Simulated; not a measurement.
Series TiMe3X: r2SCAN-D4/def2-TZVP single points on relaxed structures, gas phase. Core potentials for I, no spin–orbit coupling. Names give formal oxidation states. A dash marks a value that wasn't run or was left out as unsound. The structures are stationary points that may keep the symmetry of their start. Remarks come from the PBE and PBE0 runs and from stability tests at other levels; not every state was tested. HOMO above LUMO (over both spins in singlets and doublets, within one spin in higher multiplets; at PBE or PBE0), or a gap under 0.15 eV within one spin, warns that the state may not be the lowest or that an electron is smeared out.

```csv
species,atoms,state,geometry,HOMO (eV),LUMO (eV),gap (eV),vertical triplet (eV),point group (within 0.1 Å),remarks
TiIMe3 (C3H9ITi),14,singlet,PBE-D4/def2-SVP,-6.79,-3.14,3.65,3.12,–,"gap within one spin near zero at PBE or PBE0 (triplet), HOMO above LUMO (triplet)"
Ti(OPh)Me3 (C9H14OTi),25,singlet,r2SCAN-D4/def2-SVP,-5.84,-2.47,3.37,–,–,"restricted SCF unstable in HF, gap within one spin near zero at PBE or PBE0 (triplet), HOMO above LUMO (triplet)"
```

Estimate the rows for TiHMe3 (C3H10Ti) (singlet, PBE0-D4/def2-SVP geometry).


```tsv
species	atoms	state	geometry	HOMO (eV)	LUMO (eV)	gap (eV)	vertical triplet (eV)	point group (within 0.1 Å)	remarks
TiHMe3 (C3H10Ti)	14	singlet	PBE0-D4/def2-SVP	-6.63	-2.60	4.04	3.36	–	gap within one spin near zero at PBE or PBE0 (triplet)
```

The gap (eV) runs from 3.37 (Ti(OPh)Me3) to 4.04 (TiHMe3).

Run times: 12 of the runs behind this (inputs of 14 to 25 atoms) took 2.9 s to 3.1 min of wall time each (median 20 s), on 4 threads of various Arm Neoverse and Intel Xeon processors. Of these: PBE0-D4/def2-TZVP single point (3 runs, 14 to 25 atoms), 2.9 to 26 s each; r2SCAN-D4/def2-SVP relaxation (25 atoms), 3.1 min. This isn't a like-for-like benchmark. The hosts were shared, so the times are rough. The program was a development build.
